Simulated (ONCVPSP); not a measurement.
**silicon (Si): ONCV pseudisation with PBEsol, scalar-relativistic reference atom.**

ONCVPSP 4.0.1 input, shortened (lines: element, Z, core and valence counts, functional; n l f; lmax; l rc ep ncon nbas qcut; lloc lpopt rc5 dvloc0; l nproj debl; icmod fcfact rcfact), PBEsol, scalar-relativistic:

```
  Si 14.00    3    2  -116133      upf
    1    0    2.00
    2    0    2.00
    2    1    6.00
    3    0    2.00
    3    1    1.50
    2
    0    1.35    0.00    4    7    5.30
    1    2.15    0.00    4    8    3.10
    2    2.25    0.02    3    6    4.50
    4    5    1.20    3.00
    0    2    1.80
    1    1    2.40
    2    2    2.90
    3    3.00    1.45
```

**Question.** Is a potential produced?

**Answer.** No. ONCVPSP 4.0.1 stopped with "optimize: ERROR ps0norm > uunorm, code will stop": the continuity conditions at rc already need more norm inside rc than the all-electron wave has, so norm conservation cannot be met. It happened in the s channel.

The ONCVPSP run behind this lasted 0.17 s of wall time on one thread (processor not recorded).
